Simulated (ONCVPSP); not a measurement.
Pu: excitation energies, all-electron against ONCV

* Element: plutonium (Pu)
* Generator: ONCVPSP 4.0.1
* Type: optimised norm-conserving Vanderbilt (ONCV)
* Functional: PBE
* Relativity: scalar-relativistic
* Frozen core: [Xe] 4f14 5d10
* Valence charge: 16
* Reference configuration: 5f5 6s2 6p6 6d1 7s2
* Partial waves: 6s+7s: rc 2.10 bohr, ncon 4, nbas 8, qcut 6.4 1/bohr, 2 projectors; 6p: rc 2.75 bohr, ncon 4, nbas 8, qcut 4.1 1/bohr, 2 projectors, debl 1.9 Ha; 6d: rc 2.65 bohr, ncon 4, nbas 8, qcut 3.3 1/bohr, 3 projectors, debl 3.6 Ha; 5f: rc 1.05 bohr, ncon 5, nbas 10, qcut 9.8 1/bohr, 2 projectors, debl 1.3 Ha
* Local potential: polynomial inside 0.95 bohr (lpopt 5, dvloc0 1 Ha)
* Core correction: Teter function, fcfact 3.25, rcfact 1.75

Energies are relative to the spin-unpolarised reference configuration 5f5 6s2 6p6 6d1 7s2; without spin polarisation the order of configurations can differ from experiment.

Give the all-electron excitation energy and the error of the potential for: 5f6 6s2 6p6 6d0 7s2; 5f6 6s2 6p6 6d0 7s1; 5f6 6s2 6p6 6d0 7s0; 5f5 6s2 6p6 6d1 7s1.

| valence configuration | charge | ΔE all-electron (eV) | error AE − PS (meV) |
| --- | --- | --- | --- |
| 5f6 6s2 6p6 6d0 7s2 | 0 | -1.828 | -78 |
| 5f6 6s2 6p6 6d0 7s1 | +1 | 4.501 | -93 |
| 5f6 6s2 6p6 6d0 7s0 | +2 | 16.221 | -136 |
| 5f5 6s2 6p6 6d1 7s1 | +1 | 6.925 | -7.1 |

Note: ghosts flagged at negative energy: s at -518.0 eV, p at -152.4 eV, f at -3474.6 eV; GHOST(+) flagged for d at 134.5 eV. A true bound ghost makes a file unfit for plane-wave use.

Timing: the ONCVPSP run behind this needed 8 s (wall time) on one thread (processor not recorded).
